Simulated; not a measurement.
Program: an electronic-structure code. Geometries: PBE0-D4/def2-TZVP. ΔE: electronic, gas phase. CBS: MP2 limit from def2 TZ/QZ plus the TZ coupled-cluster correction, frozen cores. Double bonds are as drawn, so ΔE can hold a change between cis and trans. DFT in def2-TZVPP. B3LYP here is the variant with VWN-RPA as its local correlation; programs differ in this. One conformer a species, not always the lowest.

Reaction (redistribution): `FC[SiH2][SiH2]F` + `C[SiH2]/C=C/[SiH3]` → `C[SiH2][SiH2][SiH2]F` + `FC/C=C/[SiH3]`

`FC[SiH2][SiH2]F`:

Cartesian coordinates in Å:
```
F -1.830 0.087 -1.319
C -1.100 -1.009 -0.870
Si -0.151 -0.548 0.711
Si 1.175 1.347 0.333
F 2.153 1.047 -0.908
H -0.412 -1.312 -1.666
H -1.797 -1.834 -0.694
H -1.109 -0.265 1.815
H 0.693 -1.715 1.093
H 2.023 1.663 1.513
H 0.357 2.538 -0.008
```

`C[SiH2]/C=C/[SiH3]`:

Z-matrix (Å, degrees):
```
C
Si 1 1.871
H 1 1.093 2 110.8
H 1 1.092 2 110.8 3 -120.2
H 1 1.093 2 110.8 3 119.8
C 2 1.867 1 111.3 3 -179.4
H 2 1.491 1 109.2 3 -58.6
H 2 1.490 1 110.8 3 61.0
C 6 1.338 2 123.8 1 -118.1
H 6 1.092 2 118.2 1 61.3
Si 9 1.863 6 123.7 2 179.4
H 9 1.091 6 118.2 2 -0.7
H 11 1.489 9 110.8 6 120.5
H 11 1.487 9 108.9 6 0.1
H 11 1.489 9 110.8 6 -120.2
```

`C[SiH2][SiH2][SiH2]F`:

Z-matrix (Å, degrees):
```
C
Si 1 1.874
H 1 1.092 2 110.5
H 1 1.092 2 110.7 3 -120.3
H 1 1.092 2 110.7 3 119.7
Si 2 2.342 1 110.3 3 -57.7
H 2 1.490 1 110.9 3 -179.3
H 2 1.490 1 110.6 3 61.4
Si 6 2.341 2 108.8 1 61.4
H 6 1.491 2 111.8 1 -179.8
H 6 1.491 2 110.8 1 -59.0
F 9 1.612 6 108.5 2 -46.5
H 9 1.487 6 111.0 2 71.1
H 9 1.487 6 113.8 2 -165.7
```

`FC/C=C/[SiH3]`:

Z-matrix (Å, degrees):
```
C
C 1 1.487
F 1 1.375 2 112.2
H 1 1.097 2 110.3 3 120.5
H 1 1.097 2 110.3 3 -120.5
C 2 1.330 1 125.3 3 0.0
H 2 1.090 1 113.9 3 -180.0
Si 6 1.854 2 122.8 1 180.0
H 6 1.088 2 117.4 1 -0.0
H 8 1.488 6 108.9 2 0.0
H 8 1.488 6 111.0 2 120.2
H 8 1.488 6 111.0 2 -120.2
```

(1) Is it downhill or uphill in electronic energy at CCSD(T)/CBS, and by how much? (Estimate.)

(2) What do these levels give: PBE-D4, r2SCAN-D4, PBE0-D4, B3LYP-D4, B2PLYP, PBE, r2SCAN, PBE0, HF/def2-TZVPP, CCSD(T)/def2-TZVPP, MP2/def2-QZVPP, SCS-MP2/def2-QZVPP? (Estimate.)

Largest T1 diagnostic among the species: 0.012.

Answers

(1) The program gave: Downhill: ΔE = -12.2 kJ/mol.

(2) The program gave: PBE-D4 -24.6, r2SCAN-D4 -20.3, PBE0-D4 -25.0, B3LYP-D4 -12.9, B2PLYP -10.4, PBE -23.7, r2SCAN -20.0, PBE0 -24.1, HF/def2-TZVPP -7.8, CCSD(T)/def2-TZVPP -14.0, MP2/def2-QZVPP -8.3, SCS-MP2/def2-QZVPP -5.8 kJ/mol.

Wall-clock times of runs on species here (11 to 15 atoms): PBE-D4/def2-TZVPP single point (4 runs), 2.2 to 4.4 s each on 2 to 4 threads, plus one NVIDIA H100 GPU for one of the runs; r2SCAN-D4/def2-TZVPP single point (4 runs), 2.9 to 8.5 s each on 2 to 4 threads, plus one NVIDIA H100 GPU for one of the runs; PBE0-D4/def2-TZVP relaxation (4 runs), 20 to 61 s each on 2 to 4 threads, plus one NVIDIA H100 GPU for one of the runs; CCSD(T)/def2-TZVPP single point (4 runs), 7 s to 6.1 min each on 2 to 4 threads, plus one NVIDIA H100 GPU for one of the runs. They ran on various AMD EPYC, Arm Neoverse and Intel Xeon processors. The hosts and some GPUs were shared, so the times are rough. The program was a development build.
